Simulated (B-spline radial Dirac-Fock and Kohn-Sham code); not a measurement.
# Binding energies of Cm³⁶⁺

System: curium as Cm³⁶⁺, 1s2 2s2 2p6 3s2 3p6 3d10 4s2 4p6 4d10 4f14; nuclear rms radius 5.8153 fm (A = 247).

Level of theory: Dirac-Fock energy differences between relaxed states, corrected for Breit and QED terms; a radial B-spline solver. The model has no electron correlation. Energies are counted from the vacuum level.

All terms are in eV, carry their sign (relaxation lowers the binding energy) and add up to the binding energy; ⟨r⟩ is the mean radius of the orbital in the initial state.

```csv
subshell,−ε (Koopmans),relaxation,Breit,QED,binding energy,⟨r⟩ (bohr)
K,130404.2,-89.11,-556.33,-298.62,129460.2,0.013
L1,25903.8,-46.75,-71.01,-50.95,25735.1,0.053
L2,25036.2,-52.65,-117.52,-5.17,24860.9,0.043
L3,20286.5,-45.96,-60.72,-7.00,20172.8,0.053
M1,7559.2,-20.66,-14.88,-12.08,7511.6,0.138
M2,7164.9,-22.23,-24.69,-1.66,7116.3,0.129
M3,6043.2,-18.79,-12.14,-1.99,6010.2,0.148
M4,5430.8,-22.28,-11.13,0.71,5398.1,0.127
M5,5209.9,-21.16,-7.58,0.17,5181.3,0.133
N1,2818.3,-4.52,-4.07,-3.38,2806.3,0.296
N2,2636.9,-4.74,-6.55,-0.44,2625.2,0.293
N3,2326.9,-3.51,-3.03,-0.55,2319.8,0.327
N4,2039.5,-3.88,-2.50,0.17,2033.2,0.320
N5,1981.9,-3.51,-1.60,0.03,1976.9,0.330
N6,1606.1,-4.36,-0.78,0.16,1601.1,0.310
N7,1590.3,-4.15,-0.35,0.10,1585.9,0.315
```

For the deepest level, K (1s), the Breit terms make up -0.430 % of the binding energy, QED -0.231 % and orbital relaxation -0.069 %.

Spin-orbit splittings: 2p 4688.1 eV, 3p 1106.1 eV, 3d 216.8 eV, 4p 305.4 eV, 4d 56.40 eV, 4f 15.12 eV.

Going to the tabulated ground configuration of the next ion removes an electron from N7 (4f7/2), computed at 1585.9 eV. NIST lists 1480 ± 70 eV as the ionisation energy of this species (theoretical), -105.95 eV from the computed value.
